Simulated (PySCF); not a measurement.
**Electron correlation in Po³⁹⁺ (polonium, charge +39)**

[Kr] 4d9, 2D determinant. All numbers are calculated (PySCF 2.14, scalar relativity by spin-free X2C-1e, in an even-tempered Gaussian basis (19 s from 3.9 bohr⁻², ratio 2.5; 14 p from 5.1 bohr⁻², ratio 2.5; 9 d from 5.1 bohr⁻², ratio 2.5; 4 f from 26 bohr⁻², ratio 2.7; 3 g from 40 bohr⁻², ratio 2.7)). Frozen: [Ar] 3d10; 17 electrons correlated; the 42 highest virtual orbitals of each spin left out.

MP2 pair energies summed by pair of shells (mhartree):

```tsv
pair	energy	share (%)
4d-4d	-202.00	49.0
4p-4d	-123.94	30.1
4p-4p	-35.15	8.5
4s-4d	-30.05	7.3
4s-4p	-17.52	4.3
4s-4s	-3.28	0.8
```

Total MP2 correlation energy: -411.94 mhartree.

At this charge the one-electron X2C treatment keeps the bare 1/r₁₂, with no two-electron picture change or Breit term. The effect here is smaller than on the frozen 1s shell; and a scalar Hamiltonian misses the large spin-orbit splitting of the p shells.

Cost: the PySCF run behind this took 3 s (wall time) on 2 threads of Arm Neoverse V1. The host was shared, so the time is rough. Work shared with other runs, such as the integrals, isn't counted.
